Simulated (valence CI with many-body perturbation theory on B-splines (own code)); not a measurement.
# Forbidden lines of Lr XXXI

Method: configuration interaction combined with many-body perturbation theory (CI+MBPT): five valence electrons over a frozen Dirac-Fock core [Xe] 4f14, radial functions for each j: 7 s, 7 p, 8 d, 6 f, 4 g, 1 h, with the one-electron correlation potential Σ1, the two-electron term Σ2, the three-electron term Σ3, Breit, model QED; selected CI, second order for the rest (own B-spline code, finite nucleus).

The last digits are not significant, and no measured levels were compared; by estimate large intervals hold to a few tenths of a per cent, small ones and those within an open d or f shell to about a per cent. Only levels of the ground parity were solved; by the run's estimate the other parity begins above the list, which can be wrong where configurations are misplaced.

Lines 51 to 100 of 120 in falling wavelength, among levels below 96.665 eV, chosen from the decays that carry over 1 % of a level's rate. Wavelengths and rates use the calculated energies. Electric multipoles are in the length gauge, E1 and E2 with the static RPA response of the core. S is in atomic units (e²a₀⁴ for E2 and M2, e²a₀⁶ for E3), for M1 in squared Bohr magnetons. Weak lines are less certain than strong ones. Lines between different terms over intervals too small for the method are left out, as are lines whose strength nearly cancels. The highest levels of a list are the least certain.

Levels are named by their leading jj configuration (3d3/2^4 stands for four electrons in 3d with j = 3/2), which in mixed levels can hold well under half, so a name can repeat and another be missing. Letters in brackets count levels of one name in rising energy.

| λ vac (nm) | Upper | Lower | Type | A (s⁻¹) | S (a.u.) |
| --- | --- | --- | --- | --- | --- |
| 55.07 | (5d3/2 5d5/2^4) J=5/2 [a] | (5d3/2^2 5d5/2^3) J=7/2 [a] | M1 | 5.76e+04 | 2.14e+00 |
| 55.07 | (5d3/2 5d5/2^4) J=9/2 | (5d3/2^2 5d5/2^3) J=7/2 [b] | M1 | 2.33e+04 | 1.44e+00 |
| 54.97 | (5d3/2^3 5d5/2^2) J=3/2 [a] | (5d3/2^4 5d5/2) J=5/2 | M1 | 1.18e+05 | 2.91e+00 |
| 54.93 | (5d3/2^2 5d5/2^3) J=13/2 | (5d3/2^3 5d5/2^2) J=11/2 | M1 | 1.81e+04 | 1.56e+00 |
| 54.80 | (5d3/2^2 5d5/2^3) J=3/2 [b] | (5d3/2^3 5d5/2^2) J=1/2 | M1 | 8.76e+03 | 2.14e-01 |
| 53.99 | (5d3/2 5d5/2^4) J=9/2 | (5d3/2^2 5d5/2^3) J=9/2 [b] | M1 | 7.20e+04 | 4.20e+00 |
| 53.80 | (5d3/2 5d5/2^4) J=3/2 [a] | (5d3/2^2 5d5/2^3) J=5/2 [b] | M1 | 3.45e+04 | 7.97e-01 |
| 53.60 | (5d3/2^2 5d5/2^3) J=3/2 [a] | (5d3/2^3 5d5/2^2) J=3/2 [a] | M1 | 1.08e+05 | 2.45e+00 |
| 53.59 | (5d3/2^2 5d5/2^3) J=7/2 [b] | (5d3/2^3 5d5/2^2) J=5/2 [b] | M1 | 2.34e+03 | 1.07e-01 |
| 53.36 | (5d3/2 5d5/2^4) J=5/2 [b] | (5d3/2^2 5d5/2^3) J=3/2 [b] | M1 | 4.26e+04 | 1.44e+00 |
| 53.36 | (5d3/2 5d5/2^4) J=3/2 [a] | (5d3/2^2 5d5/2^3) J=3/2 [a] | M1 | 1.23e+05 | 2.77e+00 |
| 53.16 | (5d3/2^2 5d5/2^3) J=5/2 [b] | (5d3/2^3 5d5/2^2) J=3/2 [a] | M1 | 1.81e+04 | 6.04e-01 |
| 52.90 | (5d3/2^2 5d5/2^3) J=5/2 [c] | (5d3/2^3 5d5/2^2) J=5/2 [b] | M1 | 4.08e+03 | 1.34e-01 |
| 52.63 | (5d3/2^2 5d5/2^3) J=3/2 [b] | (5d3/2^3 5d5/2^2) J=5/2 [b] | M1 | 3.17e+04 | 6.84e-01 |
| 52.59 | (5d3/2^2 5d5/2^3) J=9/2 [b] | (5d3/2^3 5d5/2^2) J=9/2 | M1 | 8.43e+04 | 4.54e+00 |
| 52.46 | (5d3/2 5d5/2^4) J=11/2 | (5d3/2^2 5d5/2^3) J=13/2 | M1 | 2.67e+04 | 1.72e+00 |
| 52.24 | (5d3/2^2 5d5/2^3) J=5/2 [b] | (5d3/2^3 5d5/2^2) J=7/2 [a] | M1 | 4.15e+04 | 1.32e+00 |
| 51.76 | (5d3/2 5d5/2^4) J=3/2 [a] | (5d3/2^2 5d5/2^3) J=1/2 [a] | M1 | 8.95e+04 | 1.84e+00 |
| 51.61 | (5d3/2^2 5d5/2^3) J=7/2 [b] | (5d3/2^3 5d5/2^2) J=9/2 | M1 | 2.50e+04 | 1.02e+00 |
| 51.42 | (5d3/2^3 5d5/2^2) J=9/2 | (5d3/2^4 5d5/2) J=5/2 | E2 | 1.21e+02 | 3.89e-02 |
| 51.29 | (5d3/2 5d5/2^4) J=7/2 [a] | (5d3/2^2 5d5/2^3) J=9/2 [a] | M1 | 8.05e+04 | 3.22e+00 |
| 51.23 | (5d3/2^2 5d5/2^3) J=1/2 [b] | (5d3/2^3 5d5/2^2) J=1/2 | M1 | 5.31e+04 | 5.29e-01 |
| 50.99 | (5d3/2^2 5d5/2^3) J=7/2 [c] | (5d3/2^3 5d5/2^2) J=7/2 [b] | M1 | 3.20e+04 | 1.26e+00 |
| 50.98 | (5d3/2^2 5d5/2^3) J=7/2 [a] | (5d3/2^3 5d5/2^2) J=5/2 [a] | M1 | 3.27e+04 | 1.28e+00 |
| 50.12 | (5d3/2^2 5d5/2^3) J=9/2 [b] | (5d3/2^3 5d5/2^2) J=11/2 | M1 | 2.74e+04 | 1.28e+00 |
| 49.71 | (5d3/2 5d5/2^4) J=5/2 [a] | (5d3/2^2 5d5/2^3) J=5/2 [a] | M1 | 2.73e+05 | 7.45e+00 |
| 49.59 | (5d3/2^3 5d5/2^2) J=5/2 [b] | (5d3/2^4 5d5/2) J=5/2 | M1 | 1.71e+03 | 4.63e-02 |
| 49.59 | (5d3/2^3 5d5/2^2) J=5/2 [b] | (5d3/2^4 5d5/2) J=5/2 | E2 | 5.66e+02 | 9.10e-02 |
| 49.55 | (5d3/2 5d5/2^4) J=11/2 | (5d3/2^2 5d5/2^3) J=9/2 [a] | M1 | 3.51e+04 | 1.90e+00 |
| 49.48 | (5d3/2 5d5/2^4) J=7/2 [a] | (5d3/2^2 5d5/2^3) J=7/2 [a] | M1 | 6.98e+04 | 2.51e+00 |
| 48.87 | (5d3/2 5d5/2^4) J=11/2 | (5d3/2^2 5d5/2^3) J=11/2 | M1 | 1.12e+05 | 5.83e+00 |
| 48.80 | (5d3/2^2 5d5/2^3) J=3/2 [c] | (5d3/2^3 5d5/2^2) J=3/2 [b] | M1 | 2.03e+04 | 3.50e-01 |
| 48.66 | (5d3/2^2 5d5/2^3) J=7/2 [c] | (5d3/2^3 5d5/2^2) J=5/2 [b] | M1 | 1.47e+04 | 5.02e-01 |
| 48.55 | (5d3/2^2 5d5/2^3) J=9/2 [b] | (5d3/2^3 5d5/2^2) J=7/2 [a] | M1 | 2.38e+04 | 1.01e+00 |
| 47.90 | (5d3/2^2 5d5/2^3) J=5/2 [c] | (5d3/2^3 5d5/2^2) J=3/2 [a] | M1 | 2.35e+04 | 5.76e-01 |
| 47.85 | (5d3/2 5d5/2^4) J=5/2 [b] | (5d3/2^2 5d5/2^3) J=5/2 [b] | M1 | 5.64e+04 | 1.37e+00 |
| 47.81 | (5d3/2^3 5d5/2^2) J=1/2 | (5d3/2^4 5d5/2) J=5/2 | E2 | 3.46e+02 | 1.54e-02 |
| 47.71 | (5d3/2^2 5d5/2^3) J=7/2 [b] | (5d3/2^3 5d5/2^2) J=7/2 [a] | M1 | 1.63e+03 | 5.24e-02 |
| 47.68 | (5d3/2^2 5d5/2^3) J=3/2 [b] | (5d3/2^3 5d5/2^2) J=3/2 [a] | M1 | 1.74e+04 | 2.80e-01 |
| 47.49 | (5d3/2 5d5/2^4) J=5/2 [b] | (5d3/2^2 5d5/2^3) J=3/2 [a] | M1 | 1.71e+04 | 4.08e-01 |
| 47.38 | (5d3/2^3 5d5/2^2) J=7/2 [b] | (5d3/2^4 5d5/2) J=5/2 | M1 | 2.16e+03 | 6.82e-02 |
| 47.16 | (5d3/2^2 5d5/2^3) J=5/2 [c] | (5d3/2^3 5d5/2^2) J=7/2 [a] | M1 | 5.32e+04 | 1.24e+00 |
| 47.02 | (5d3/2^2 5d5/2^3) J=7/2 [c] | (5d3/2^3 5d5/2^2) J=9/2 | M1 | 3.14e+04 | 9.67e-01 |
| 46.76 | (5d3/2 5d5/2^4) J=9/2 | (5d3/2^2 5d5/2^3) J=9/2 [a] | M1 | 2.53e+03 | 9.58e-02 |
| 46.70 | (5d3/2^2 5d5/2^3) J=9/2 [c] | (5d3/2^3 5d5/2^2) J=7/2 [b] | M1 | 3.32e+04 | 1.26e+00 |
| 46.47 | (5d3/2^2 5d5/2^3) J=5/2 [d] | (5d3/2^3 5d5/2^2) J=3/2 [b] | M1 | 3.25e+04 | 7.25e-01 |
| 46.34 | (5d3/2^2 5d5/2^3) J=3/2 [a] | (5d3/2^3 5d5/2^2) J=5/2 [a] | M1 | 6.41e+04 | 9.47e-01 |
| 46.16 | (5d3/2 5d5/2^4) J=9/2 | (5d3/2^2 5d5/2^3) J=11/2 | M1 | 2.39e+04 | 8.71e-01 |
| 46.01 | (5d3/2^2 5d5/2^3) J=5/2 [b] | (5d3/2^3 5d5/2^2) J=5/2 [a] | M1 | 1.31e+03 | 2.83e-02 |
| 45.25 | (5d3/2 5d5/2^4) J=9/2 | (5d3/2^2 5d5/2^3) J=7/2 [a] | M1 | 3.52e+04 | 1.21e+00 |

The calculation behind this took 4.9 min of wall time on one thread of Arm Neoverse V2. The host was shared with other jobs.
